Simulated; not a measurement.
Relaxed structures of C2H5BO, singlet (PBE0-D4/def2-TZVP; forces vanish, vibrations not checked; lower isomers may exist, and structures with a doubtful reference or unclear bonds are left out; Å). Basis: def2-TZVPP; cores frozen in the correlated methods.

(1) Rank them by CCSD(T) energy, lowest first, and give each one's height above the lowest. Links in brackets join atoms within 1.22 times the sum of their covalent radii (1.1 for two metals). (An estimate is asked for; the value comes from the calculation.)
A.
C₂H₅BO ([CH3][BH][CH][O])
```
9
angstrom
C -0.0545 1.3453 -0.2924
B 0.4994 -0.0141 0.2050
C -0.1605 -1.3795 -0.2143
O -1.0879 -1.7654 0.4678
H 0.5854 1.6216 -1.1469
H -1.0798 1.3114 -0.6643
H 0.0571 2.1543 0.4319
H 0.1832 -2.0014 -1.0761
H 1.4421 -0.0745 0.9436
```
B.
C₂H₅BO ([CH3][BH2][C][O])
```
9
angstrom
C -0.0136 1.1831 -0.4197
B 0.5075 -0.3467 -0.3934
C -0.3567 -1.2548 0.4726
O -0.9660 -1.9652 1.1016
H 0.6604 1.7564 -1.0596
H -1.0191 1.2837 -0.8343
H -0.0041 1.6535 0.5660
H 0.4559 -0.9505 -1.4508
H 1.5957 -0.5352 0.1220
```
C.
C₂H₅BO ([CH2][B][CH2][OH])
```
9
angstrom
C -0.3164 1.3970 -0.1876
B -0.0523 0.0511 -0.0348
C 0.2658 -1.4283 0.1754
O -0.5338 -2.1446 1.1018
H 1.3335 -1.4825 0.4541
H -1.0856 1.7706 -0.8560
H 0.2343 2.1610 0.3528
H 0.2076 -1.9447 -0.7916
H -0.9392 -1.5162 1.7034
```
D.
C₂H₅BO ([CH3][B][CH][OH])
```
9
angstrom
C 0.0512 1.5100 -0.4422
B 0.0144 0.0062 -0.1897
C -0.0211 -1.3767 -0.0136
O -0.0970 -2.2248 1.0689
H 0.9842 1.8683 -0.8835
H -0.7985 1.8852 -1.0176
H -0.0211 1.9763 0.5516
H 0.0216 -1.9392 -0.9482
H -0.1336 -1.7053 1.8744
```

The T1 diagnostic stays at or below 0.016.

Answers

(1) By the calculation: B (0.000 eV), A (0.736 eV), C (1.681 eV), D (1.893 eV). Heights count from the lowest.

For scale, one of the runs: CCSD(T)/def2-TZVPP, 194 basis functions, launched by `dft run in.yaml --threads 2 --pin off --events-out ev --progress --plain --max-ram 4352MiB`. Hardware: 2 CPU threads of an Intel Xeon 6975P-C, shared host. Wall time 28 s; peak host memory 2.5 GiB.
